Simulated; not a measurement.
C2H5BFN can be A, `CN1BC1F`, or B, `C=C(N)BF`.

Computed with an electronic-structure code on PBE0-D4/def2-TZVP structures; ΔE is electronic, products minus reactants. CBS: MP2 limit from def2 TZ/QZ plus the TZ coupled-cluster correction, frozen cores. Functionals use def2-TZVPP. B3LYP here is the variant with VWN-RPA as its local correlation; programs differ in this. Each species was taken in one conformer, which may not be the lowest.

Problem. Which is lower in electronic energy at CCSD(T)/CBS, and by how much? (Best estimate.)

Solution. The calculation gave: B, by 192.0 kJ/mol.

Problem. Give E(B) − E(A) in kJ/mol with B3LYP, MP2/def2-TZVPP, LDA (SPW92), r2SCAN-D4, CCSD/def2-TZVPP, CCSD(T)/def2-SVP, PBE-D4. (Estimate.)

Solution. The program gave: B3LYP -189.9, MP2/def2-TZVPP -189.8, LDA (SPW92) -162.8, r2SCAN-D4 -184.7, CCSD/def2-TZVPP -191.7, CCSD(T)/def2-SVP -173.8, PBE-D4 -172.4. None reverses the order clearly.

Problem. Does the order hold for the free energy at 298.15 K (harmonic terms from PBE0-D4)? (An estimate is asked.)

Solution. The calculation gave: Yes: G(B) − G(A) = -192.7 kJ/mol, for one conformer each.

Largest T1 diagnostic: 0.013.

In def2-TZVPP, CCSD(T) changes the Hartree–Fock value by +16.6 kJ/mol (the triples alone add +0.1 kJ/mol) and MP2 changes it by +18.5 kJ/mol. From BLYP to BHLYP (50 % exact exchange), in def2-TZVPP and without D4, E(B) − E(A) moves by −5.0 kJ/mol.

Wall times of runs on species here (10 atoms): PBE-D4/def2-TZVPP single point (2 runs), 2.9 to 9 s each; r2SCAN-D4/def2-TZVPP single point (2 runs), 5 to 16 s each; PBE0-D4/def2-TZVP relaxation (2 runs), 37 to 82 s each; PBE0-D4/def2-TZVP vibrational analysis (2 runs), 2.5 to 9.2 min each. They ran on 2 threads of AMD EPYC or Arm Neoverse V2. The hosts were shared, so the times are rough. The program was a development build.
